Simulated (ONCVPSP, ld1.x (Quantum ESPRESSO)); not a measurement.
**Pseudopotentials across the periodic table**

Generated with ld1.x 7.5 (TM, RRKJ, ultrasoft, PAW), atompaw 4.2 or ONCVPSP 4.0.1. The cutoff is in Ry: for ld1.x and atompaw files where the sum of valence levels is converged to 10 mRy in a Bessel basis, for ONCV files where the hardest occupied wave has 1 mHa per electron of residual kinetic energy. The error is the largest all-electron minus pseudo excitation energy over each file’s own four to seven test configurations (ionisations up to +4, promotions, holes and added fractions of an electron), all of which were solved. The labels leave out finer settings (local radius, basis sizes, second energies), which also bear on the numbers. Spin-polarised tests are not counted. The rows are a selection from randomly drawn settings: files with unsolved tests, undetermined cutoffs or missed reference levels are left out.

A true bound ghost makes a file unfit for plane-wave use even where its test errors are small: the radial tests pick states by their node count and pass the ghost by.

```tsv
element	potential	cutoff (Ry)	largest error (meV)	bound ghosts
Ne	TM, Wu–Cohen, scalar-relativistic, rc 0.75/0.75/0.70 (spd), local smoothed, core correction yes, reference 2s2 2p4	230	+115	none
Sc	ONCV, LDA (Perdew-Zunger), scalar-relativistic, rc 1.45/1.05/1.65 (spd), local smoothed, core correction yes, reference 3s2 3p6 3d1 4s1.5, qcut 6.9/7.3/10.5, projectors 2/2/1	71	-1.5	none
Ti	ONCV, PBE, scalar-relativistic, rc 1.40/1.35/2.60 (spd), local smoothed, core correction yes, reference 3s2 3p6 3d2 4s1.5, qcut 9.9/8.1/5, projectors 2/2/1	60	+106	none
Cr	TM, PBEsol, scalar-relativistic, rc 0.80/1.35/1.85 (spd), local p, core correction yes, reference 3s2 3p6 3d3 4s0 4p0	160	+135	none
Nb	ONCV, LDA (Perdew-Zunger), scalar-relativistic, rc 1.80/2.00/1.80 (spd), local d, core correction yes, reference 4s2 4p6 4d4 5s0.5, qcut 5.8/7.7/10.3, projectors 2/2/0	40	+1.7	none
Au	TM semilocal, LDA (PZ), scalar-relativistic, rc 2.00/2.52/2.05 (spd), local s, core correction yes, reference 5p6 5d10 6s1 6p0	45	-155	none
Bi	ONCV, PBEsol, fully relativistic, rc 1.20/1.50/1.20 (spd), local smoothed, core correction yes, reference 5s2 5p6 5d10 6s2 6p3, qcut 8.3/8.3/7.1, projectors 2/2/2	71	-143	none
Es	ONCV, PBE, scalar-relativistic, rc 2.25/2.25/1.70/1.30 (spdf), local smoothed, core correction no, reference 5f11 6s2 6p6 7s2, qcut 4.4/5.1/5.5/14.8, projectors 2/2/2/2	149	-136	s
```

Fill in the row for Cm: ONCV, LDA (Perdew-Wang 92), scalar-relativistic, rc 2.45/2.65/2.35/1.25 (spdf), local smoothed, core correction no, reference 5f6 6p6 6d2 7s2, qcut 2.5/4.5/4.3/15.3, projectors 2/2/1/2.

cutoff 152 Ry, largest error -332 meV, bound ghosts: s, p, d.

Fill in the row for Cm: ONCV, PBE, scalar-relativistic, rc 1.80/2.70/1.60/1.40 (spdf), local smoothed, core correction yes, reference 5d10 5f7 6s2 6p6 6d1.5 7s1.5, qcut 5.6/4.6/8/13.3, projectors 2/2/2/2.

cutoff 124 Ry, largest error +14 meV, bound ghosts: s, p.

Run times: 10 timed runs behind this took 1.4 to 9.4 s of wall time each (median 4 s), on one thread (processor not recorded).
